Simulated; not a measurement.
Correlation energies from several functionals, in hartree. Species: Bk4+ [Rn] 5f7; Kr [Kr]; Rn [Rn]; Re [Xe] 4f14 5d5 6s2. Calculated with a radial shooting solver on a logarithmic mesh with Libxc functionals: non-relativistic Kohn-Sham, exchange-only LDA, spin-polarised, spherical densities, point nucleus. Every spin shell is full or empty, so the densities are truly spherical. Functionals are evaluated on that one density, not self-consistently.

functional,Bk4+,Kr,Rn,Re
PW92,-10.083,-3.2661,-8.9884,-7.6626
PZ,-10.087,-3.2643,-8.9989,-7.6624
Chachiyo,-9.9732,-3.2185,-8.8918,-7.5723
PBE,-6.0042,-1.7604,-5.3191,-4.4700
PBEsol,-6.6966,-2.0110,-5.9489,-5.0159
P86,-6.7287,-2.0028,-5.9786,-5.0345
PW91,-6.4353,-1.9080,-5.7020,-4.8015
AM05,-9.5426,-3.0178,-8.4778,-7.2109
SCAN,-6.0564,-1.7586,-5.3452,-4.5354
r2SCAN,-6.0657,-1.7728,-5.3653,-4.5528
Tao-Mo,-5.8908,-1.6817,-5.2000,-4.3651

Timing: 4 timed runs behind this took 0.16 to 0.3 s of wall time each, on one thread (processor not recorded).
